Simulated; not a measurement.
Calculated with an electronic-structure code (gas phase, PBE0-D4/def2-TZVP geometries, no zero-point term in ΔE). CCSD(T)/CBS is the MP2 limit (def2-TZVPP, def2-QZVPP) plus CCSD(T) − MP2 in def2-TZVPP, frozen cores. This one scheme is used for every species. DFT in def2-TZVPP. Each species was taken in one conformer, which may not be the lowest.

Reaction (formal exchange of groups at a C–C bond): `CCCCCCCC#N` + `[AlH3]` → `N#C[CH2][AlH2]` + `CCCCCC`

`CCCCCCCC#N`:

Cartesian coordinates in Å:
```
C 0.944 3.523 -1.475
C 0.190 2.209 -1.378
C 0.779 1.260 -0.347
C 0.033 -0.059 -0.243
C 0.627 -0.996 0.798
C -0.026 -2.368 0.863
C -1.488 -2.311 1.309
C -2.079 -3.632 1.432
N -2.526 -4.688 1.522
H 1.989 3.358 -1.754
H 0.502 4.186 -2.222
H 0.940 4.051 -0.517
H 0.181 1.715 -2.357
H -0.860 2.404 -1.129
H 0.787 1.752 0.634
H 1.830 1.064 -0.593
H 0.036 -0.557 -1.221
H -1.019 0.149 -0.012
H 1.692 -1.133 0.583
H 0.578 -0.521 1.786
H 0.525 -3.007 1.557
H 0.028 -2.855 -0.116
H -1.570 -1.807 2.278
H -2.092 -1.736 0.601
```

`[AlH3]`:

Z-matrix (Å, degrees):
```
Al
H 1 1.586
H 1 1.586 2 120.0
H 1 1.586 2 120.0 3 -179.9
```

`N#C[CH2][AlH2]`:

Cartesian coordinates in Å:
```
N 0.689 -0.587 -2.224
C 0.754 -0.059 -1.199
C 0.682 0.515 0.119
Al -1.013 -0.347 0.708
H 0.620 1.603 0.061
H 1.549 0.223 0.713
H -0.915 -1.753 1.421
H -2.367 0.404 0.403
```

`CCCCCC`:

Z-matrix (Å, degrees):
```
C
C 1 1.520
H 1 1.094 2 111.0
H 1 1.092 2 111.3 3 119.9
H 1 1.093 2 111.8 3 -120.0
C 2 1.524 1 113.9 3 56.2
H 2 1.095 1 109.2 3 -65.2
H 2 1.096 1 109.5 3 179.5
C 6 1.526 2 115.1 1 60.0
H 6 1.096 2 108.8 1 -61.9
H 6 1.095 2 108.9 1 -176.7
C 9 1.524 6 115.1 2 57.2
H 9 1.096 6 108.4 2 179.3
H 9 1.095 6 109.5 2 -65.8
C 12 1.520 9 113.9 6 60.0
H 12 1.095 9 108.4 6 -178.2
H 12 1.096 9 109.8 6 -63.2
H 15 1.092 12 111.3 9 176.1
H 15 1.094 12 111.0 9 56.2
H 15 1.093 12 111.8 9 -63.8
```

```csv
level,ΔE (kJ/mol)
PBE-D4,-52.4
r2SCAN-D4,-53.8
PBE0-D4,-48.6
ωB97M-V,-46.3
SCS-MP2/def2-TZVPP,-41.1
CCSD/def2-TZVPP,-40.3
SCS-MP2/def2-QZVPP,-41.6
MP2/CBS(def2),-47.5
```

Task: What does CCSD(T)/CBS give? (Estimate.)

Result: Computed: -43.3 kJ/mol. The listed levels differ from it by -9.1, -10.5, -5.3, -3.0, 2.2, 3.0, 1.7, -4.2 kJ/mol.

Largest T1 diagnostic among the species: 0.013.

From PBE to PBE0 (25 % exact exchange), in def2-TZVPP and without D4, ΔE moves by +3.5 kJ/mol. In def2-TZVPP, CCSD(T) changes the Hartree–Fock value by −12.7 kJ/mol (the triples alone add −2.0 kJ/mol) and MP2 changes it by −16.9 kJ/mol.

CCSD(T)/CBS has its own doubt, a few kJ/mol and more with outer-core shells, so smaller differences from it don't rank the levels.

Wall-clock times of runs on species here (4 to 24 atoms): PBE-D4/def2-TZVPP single point (4 runs), 0.4 to 23 s each on 2 to 5 threads, plus one NVIDIA H100 GPU for 2 of the runs; CCSD(T)/def2-QZVPP single point, 4.9 s on 2 threads; MP2/def2-QZVPP single point (3 runs), 4.8 to 23 s each on 2 to 5 threads, plus one NVIDIA H100 GPU for 2 of the runs; PBE0-D4/def2-TZVP vibrational analysis (2 runs), 6 to 80 s each on 2 threads. They ran on AMD EPYC 7R13 or Arm Neoverse V2 (where recorded). Some hosts and some GPUs were shared with other jobs. The program was a development build.
